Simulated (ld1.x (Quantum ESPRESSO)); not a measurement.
**Logarithmic derivatives: Sn, TM**

Sn (Z = 50), norm-conserving Troullier–Martins (Kleinman–Bylander form), made with ld1.x (Quantum ESPRESSO) 7.5 (PBE, scalar-relativistic). Core [Kr] 4d10, reference 5s1.5 5p2.5. Waves: 5p (bound): rc 2.30 bohr; 5s (bound): rc 2.05 bohr. Local part: the s channel. Core correction: Bessel-smoothed model core inside 2.00 bohr.

The phase is arctan(r·u′/u) with u = r·R(r), unwrapped; energies in Ry, scanned from -3 to 5 Ry. A pole is an energy at which the radial function vanishes at the test radius. The pseudo phase is shifted by a multiple of π to meet the all-electron one at the reference energy, and phase errors are pseudo minus all-electron; the curves can meet again beyond the range given. Levels narrower than the energy grid can be missing from the lists of poles.

Q: For each channel, where are the poles, and over which energies does the pseudopotential scatter like the atom?

A:

| channel | radius (bohr) | reference energy (Ry) | poles, all-electron | poles, pseudo | unbroken range about the reference energy with phases within 0.05 rad | phase error 1 Ry above the reference energy (rad) |
| --- | --- | --- | --- | --- | --- | --- |
| s | 2.51 | -0.81 | 0.86 | 0.82 | below 2.8 | -0.003 |
| p | 2.51 | -0.29 | 2.22 | 2.10 | below 4.0 | -0.006 |

Phases in the s channel:

```tsv
E (Ry)	all-electron	pseudo
-3.00	1.250	1.249
-2.76	1.222	1.220
-2.52	1.186	1.184
-2.28	1.137	1.135
-2.04	1.067	1.065
-1.80	0.962	0.959
-1.56	0.787	0.784
-1.32	0.467	0.464
-1.08	-0.084	-0.085
-0.84	-0.675	-0.675
-0.60	-1.041	-1.041
-0.36	-1.240	-1.241
-0.12	-1.358	-1.360
0.12	-1.436	-1.438
0.36	-1.491	-1.495
0.60	-1.533	-1.538
0.84	-1.568	-1.574
1.08	-1.597	-1.604
1.32	-1.622	-1.631
1.56	-1.646	-1.657
1.80	-1.668	-1.683
2.04	-1.691	-1.710
2.28	-1.714	-1.738
2.52	-1.738	-1.770
2.76	-1.765	-1.809
3.00	-1.795	-1.857
3.24	-1.831	-1.920
3.48	-1.874	-2.011
3.72	-1.930	-2.155
3.96	-2.005	-2.405
4.20	-2.111	-2.861
4.44	-2.272	-3.485
4.68	-2.530	-3.949
4.92	-2.932	-4.204
```

The run behind this took 1.4 s of wall time on one thread (processor not recorded).
